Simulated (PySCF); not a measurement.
**Ra(II) with more and more H2O**

Computed with PySCF 2.14.0, PBE0, def2-SVP on the ligands, density fitting, scalar-relativistic core potentials, no spin-orbit coupling, vacuum. The metal has CRENBL with ECP78. Each complex is relaxed within the symmetry of its template. Distances are means of the shortest metal–ligand contacts, charges and spins Mulliken's; removal energies are rigid, with the ligand's formal charge and no counterpoise, so too large; for an anion taken off a cation in vacuum most of it is the attraction of opposite charges, and multiply charged cations can part far more cheaply with an electron moved from ligand to metal.

```json
{"complex": "[Ra(H2O)]2+", "point group": "C2v", "M–H2O (Å)": "2.674", "charge on M (e)": "1.84", "HOMO–LUMO gap (eV)": "8.66", "removal of one H2O (eV)": "1.97", "strongest infrared band, degenerate modes summed (cm⁻¹)": "554", "unstable modes (below −25 cm⁻¹)": "0"}
{"complex": "[Ra(H2O)2]2+", "point group": "D2d", "M–H2O (Å)": "2.736", "charge on M (e)": "1.71", "HOMO–LUMO gap (eV)": "8.48", "removal of one H2O (eV)": "1.72", "strongest infrared band, degenerate modes summed (cm⁻¹)": "–", "unstable modes (below −25 cm⁻¹)": "2 (soft)"}
{"complex": "[Ra(H2O)3]2+", "point group": "D3", "M–H2O (Å)": "2.738", "charge on M (e)": "1.58", "HOMO–LUMO gap (eV)": "8.89", "removal of one H2O (eV)": "1.63", "strongest infrared band, degenerate modes summed (cm⁻¹)": "515", "unstable modes (below −25 cm⁻¹)": "0 (lowest -22 cm⁻¹, within noise)"}
{"complex": "[Ra(H2O)5]2+", "point group": "C2", "M–H2O (Å)": "2.792", "charge on M (e)": "1.32", "HOMO–LUMO gap (eV)": "9.22", "removal of one H2O (eV)": "1.34", "strongest infrared band, degenerate modes summed (cm⁻¹)": "466", "unstable modes (below −25 cm⁻¹)": "0"}
```

Problem. What does the calculation give for [Ra(H2O)4]2+?

Solution. point group: S4, M–H2O (Å): 2.753, charge on M (e): 1.45, HOMO–LUMO gap (eV): 9.31, removal of one H2O (eV): 1.51, unstable modes (below −25 cm⁻¹): 1 (soft).
```xyz
13

Ra    0.0000    0.0000    0.0000
O     1.6755    1.5728    1.5165
H     2.4674    1.3067    2.0088
H     1.6230    2.5276    1.6776
O    -1.6757   -1.5164    1.5727
H    -1.6218   -1.6785    2.5279
H    -2.4684   -2.0080    1.3064
O     1.6755   -1.5728   -1.5165
H     1.6230   -2.5276   -1.6776
H     2.4674   -1.3067   -2.0088
O    -1.6757    1.5164   -1.5727
H    -2.4684    2.0080   -1.3064
H    -1.6218    1.6785   -2.5279
```

The more ligands, the longer each bond and the weaker the last ligand is held.

Members with unstable modes aren't minima as they stand: saddle points kept by symmetry or, where the modes are soft, flat surfaces and noise. Moved off a saddle point of the template and relaxed again: [Ra(H2O)3]2+, [Ra(H2O)4]2+, [Ra(H2O)5]2+. One start shape was tried for each, so a minimum needn't be the lowest isomer.

Run times: 20 timed runs behind this (inputs of 4 to 16 atoms) needed 0.1 s to 4.9 min of wall time each (median 15 s), on 2 to 4 threads of various AMD EPYC, Arm Neoverse and Intel Xeon processors. The hosts were shared, so the times are rough.
